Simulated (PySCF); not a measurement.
Species: C₆H₁₃As.
Atom-mapped SMILES: `[CH3:1][C@@H:2]1[CH2:3][CH2:4][As:5]([CH3:6])[CH2:7]1` (hydrogens: H8, H9, H10 on C1; H11 on C2; H12, H13 on C3; H14, H15 on C4; H16, H17, H18 on C6; H19, H20 on C7)

Level of theory: PySCF, TDDFT PBE0/def2-SVPD, vertical, gas phase, core orbitals frozen in the response. Isolated species at its PBE0-D3(BJ)/def2-SVP geometry (one conformer only). Relativistic effects, spin–orbit coupling among them, are left out although an element past zinc is present.

Computed states:

```csv
state,E (eV),f
S1,6.06,0.017
S2,6.10,0.077
S3,6.22,0.094
S4,6.72,0.070
S5,7.13,0.043
S6,7.20,0.027
S7,7.34,0.080
S8,7.71,0.017
S9,7.74,0.014
S10,7.77,0.0020
```

Each state is given a Gaussian of 0.25 eV full width at half maximum, with ε(max) = 2.175×10⁸ f / Δν̃ (Δν̃ the width in cm⁻¹). The cross-section is σ = 3.8235×10⁻²¹ ε cm², given in Mb (10⁻¹⁸ cm²). The width is an assumption, not a result. The curve ends short of the highest state used, and states not computed would add to its high-energy end.

(1) What does the envelope look like, and where are its maxima?

(2) Coming from long wavelengths, where does ε first pass 100 L mol⁻¹ cm⁻¹?

(3) On this curve, what absorbance would a 10⁻⁵ mol/L sample give at 193 nm over a 1 cm path?

Answers

(1) 
| λ (nm) | σ (Mb) |
| --- | --- |
| 172.9 | 36.07 |
| 174.9 | 24.78 |
| 176.8 | 12.74 |
| 178.8 | 7.16 |
| 180.8 | 12.52 |
| 182.7 | 23.30 |
| 184.7 | 29.04 |
| 186.6 | 23.28 |
| 188.6 | 12.15 |
| 190.6 | 5.22 |
| 192.5 | 5.84 |
| 194.5 | 15.20 |
| 196.4 | 31.78 |
| 198.4 | 51.38 |
| 200.3 | 63.34 |
| 202.3 | 63.11 |
| 204.3 | 50.79 |
| 206.2 | 33.83 |
| 208.2 | 17.70 |
| 210.1 | 7.72 |
| 212.1 | 2.57 |
| 214.1 | 0.68 |
| 216.0 | 0.16 |
| 218.0 | 0.03 |

Maxima: 201 nm (6.16 eV), ε about 17000, made up of S2 (43%) and S3 (51%); 185 nm (6.72 eV), ε about 7600, made up of S4 (100%) (ε in L mol⁻¹ cm⁻¹; maxima over ε = 5, shares over 10%). At its high-energy end, 7.17 eV, the curve is still rising (ε about 9400, from S5, S6 and S7).

(2) At about 215 nm (5.77 eV), 0.29 eV below S1.

(3) 193 nm is 6.424 eV, where ε is about 1900 L mol⁻¹ cm⁻¹, so A = ε c l ≈ 0.019 (Beer–Lambert, with the gas-phase spectrum and the assumed width).

The vertical ionisation energy (ΔSCF) is 8.29 eV, 0.52 eV above S10.

Time and hardware: the TDDFT PBE0/def2-SVPD run behind this (20 atoms in its input) took 4.1 min on one thread of Arm Neoverse N1, with a peak memory of 1.1 GiB. The host was shared, so the time is rough.
